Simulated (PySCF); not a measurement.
C₆H₈O₂.
Z-matrix (Å and degrees, GFN2-xTB geometry), rows numbered from 1:
```
O 
C   1  1.1949
O   2  1.3233  1  128.34
C   3  1.3826  2  122.38  1    -0.27
C   4  1.3261  3  130.88  2     0.24
C   5  1.4989  4  110.76  3  -178.54
C   6  1.5399  5  104.12  4   -12.05
C   4  1.5050  3  116.03  2  -178.28
H   2  1.1050  1  124.05  3   179.91
H   5  1.0735  4  126.89  3     0.01
H   6  1.0903  5  111.83  4  -133.49
H   6  1.0936  5  109.66  4   107.40
H   7  1.0880  6  112.05  5   140.91
H   7  1.0899  6  109.56  5   -99.20
H   8  1.0896  4  111.69  3   -47.90
H   8  1.0926  4  109.71  3    71.53
```

The closed-shell SCF was solved with PySCF and density fitting under several settings on one GFN2-xTB geometry (grid level 2 and gas phase unless stated).

| settings | basis functions | SCF cycles | E (Eh) | HOMO (eV) | LUMO (eV) | dipole (D) |
| --- | --- | --- | --- | --- | --- | --- |
| PBE0/pcSseg-1 | 176 | 15 | -383.4049 | -6.90 | -0.33 | 2.08 |
| PBE0/def2-SVPD | 230 | 15 | -383.1904 | -6.93 | -0.47 | 2.20 |
| HSE06/MINI | 48 | 14 | -380.5042 | -8.39 | -2.31 | 1.62 |
| PBE0/def2-SVPD, IEF-PCM cyclohexane, start guess vsap, level shift 0.1 Eh | 230 | 12 | -383.1931 | -6.88 | -0.47 | 2.46 |
| BHandHLYP/aug-cc-pVDZ | 256 | 13 | -383.7064 | -7.84 | 0.19 | 2.19 |
| B97-2/pcSseg-1 | 176 | 15 | -383.7067 | -6.67 | -0.40 | 2.07 |
| PBE0/STO-3G, IEF-PCM chloroform, grid level 1 | 48 | 10 | -378.5847 | -4.55 | 2.81 | 1.61 |
| B3LYP/pcSseg-1 | 176 | 15 | -383.8495 | -6.70 | -0.59 | 2.04 |

Problem. Estimate the rows for these settings: (1) LC-wPBE/def2-SVPD, start guess sap, fitting basis def2-qzvpp-jkfit; (2) revPBE/6-311G**, IEF-PCM chloroform.

Solution. 
| settings | basis functions | SCF cycles | E (Eh) | HOMO (eV) | LUMO (eV) | dipole (D) |
| --- | --- | --- | --- | --- | --- | --- |
| LC-wPBE/def2-SVPD, start guess sap, fitting basis def2-qzvpp-jkfit | 230 | 17 | -383.3883 | -9.55 | 1.95 | 2.19 |
| revPBE/6-311G**, IEF-PCM chloroform | 192 | 17 | -383.8715 | -5.55 | -1.23 | 2.35 |

Problem. Over all rows, what range does the HOMO–LUMO gap span?

Solution. From 4.32 eV (revPBE/6-311G**, IEF-PCM chloroform) to 11.50 eV (LC-wPBE/def2-SVPD, start guess sap, fitting basis def2-qzvpp-jkfit). The functional of the narrowest has no exact exchange, that of the widest range-separated exact exchange.

Problem. Compare two rows with the functional PBE0: PBE0/pcSseg-1 and PBE0/def2-SVPD. Which energy is lower, and by how much?

Solution. PBE0/pcSseg-1 (176 functions) lies 0.2145 Eh or 135 kcal/mol below PBE0/def2-SVPD (230 functions). The smaller set gives the lower energy; the two sets aren't nested, so the variational bound doesn't order them by size.

Cycle counts include a coarse-grid stage where the run had one. All basis functions are spherical, in the Pople sets too. One conformer (not necessarily the lowest) at the GFN2-xTB geometry, without vibrations or thermal averaging.

Run times: 10 timed runs behind this (inputs of 16 atoms) needed 7.2 to 66 s of wall time each (median 24 s), on one thread of Arm Neoverse V2. For example: TDDFT PBE0/STO-3G, 7.2 s; HSE06/MINI indirect spin-spin coupling, 9.4 s; B97-2/pcSseg-1 NMR shielding, 21 s; B3LYP/pcSseg-1 NMR shielding, 21 s; TDDFT PBE0/def2-SVPD, 48 s; LC-wPBE/def2-SVPD NMR shielding, 66 s. This isn't a like-for-like benchmark. The hosts were shared with other jobs, which can slow a run.
